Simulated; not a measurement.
# Energy profile

The step: CH₅B ([BH2][CH3]) + HF + HF → BH₂F ([BH2][F]) + CH₄ + HF; bonds formed: B1–F6, C2–H7, H5–F8; bonds broken: B1–C2, H5–F6, H7–F8 (atoms numbered as in the saddle structure below).

```xyz
11
angstrom
B -0.9600 -0.1688 0.1025
C 0.5503 -0.6569 -0.5497
H -1.7734 -0.4974 -0.7112
H -1.1017 -0.5740 1.2246
H -0.0297 1.6028 0.6548
F -1.0479 1.3791 0.1843
H 0.8313 0.3278 0.3749
F 1.0360 1.3478 0.9410
H 0.2575 -1.7083 -0.5125
H 1.5746 -0.7275 -0.1294
H 0.6631 -0.3244 -1.5795
```

Electronic energies by CCSD(T) at an estimated basis limit (MP2 extrapolated from triple and quadruple zeta, plus CCSD(T) − MP2 in triple zeta), on PBE0-D4/def2-TZVP structures; CH7BF2, closed shell; no counterpoise correction. Computed with an electronic-structure code (basis: def2-TZVPP and def2-QZVPP); correlated methods freeze the cores. Extrapolation: Hartree–Fock as exp(−7.88 √X), correlation as X^−2.97.

(1) Give the profile in kJ/mol, counted from the separated reactants. (Judge from chemistry; the value comes from the calculation.)

T1 diagnostic: at most 0.014.

Results:

(1) The calculation gives:
| point | kJ/mol |
| --- | --- |
| separated: CH5B (linked as [BH2][CH3]; B1, C2, H3, H4, H9, H10, H11; singlet) + HF (H5, F6; singlet) + HF (H7, F8; singlet) | 0.0 |
| start structure | -37.0 |
| saddle | 41.5 |
| end structure | -163.9 |
| separated: BH2F (linked as [BH2][F]; B1, H3, H4, F6; singlet) + CH4 (C2, H7, H9, H10, H11; singlet) + HF (H5, F8; singlet) | -142.3 |

For scale, one of the runs: CCSD(T)/def2-TZVPP, 222 basis functions (an equivalent command: `dft run in.yaml --threads 4`). Time: 42 s of wall clock on 4 CPU threads; the host was shared. Peak host memory: 3.9 GiB.
